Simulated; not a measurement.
Calculated with an electronic-structure code (gas phase, PBE0-D4/def2-TZVP geometries, no zero-point term in ΔE). CBS: MP2 limit from def2 TZ/QZ plus the TZ coupled-cluster correction, frozen cores. This one scheme is used for every species. Functionals use def2-TZVPP. For Ge outer-core shells are correlated without core-valence functions, which leaves a few kJ/mol of doubt a bond. Scalar relativity is left out up to krypton. One conformer a species, not always the lowest.

Reaction (formal exchange of groups at a Ge–C bond): `C=[C](F)[GeH2][CH3]` + `[AlH2][Cl]` → `[CH3][GeH2][AlH][Cl]` + `C=CF`

```json
{"level": "r2SCAN-D4", "ΔE (kcal/mol)": "-10.7"}
{"level": "ωB97X-V", "ΔE (kcal/mol)": "-9.1"}
{"level": "MP2/def2-QZVPP", "ΔE (kcal/mol)": "-8.6"}
{"level": "HF/CBS(def2)", "ΔE (kcal/mol)": "-9.3"}
```

**Question.** What does CCSD(T)/CBS give? (An estimate is asked.)

**Answer.** The calculation gave: -9.7 kcal/mol. The listed levels differ from it by -1.0, 0.6, 1.1, 0.4 kcal/mol.

Largest T1 diagnostic among the species: 0.012.

CCSD(T)/CBS has its own doubt, a few kJ/mol and more with outer-core shells, so smaller differences from it don't rank the levels.

Wall-clock times of runs on species here (4 to 12 atoms): PBE0-D4/def2-TZVPP single point (4 runs), 0.5 to 4.2 s each; CCSD(T)/def2-TZVPP single point (4 runs), 0.85 s to 6.8 min each. They ran on 2 to 4 threads of Arm Neoverse V1 or Intel Xeon Platinum 8259CL (where recorded). Some hosts were shared, and the program was a development build.
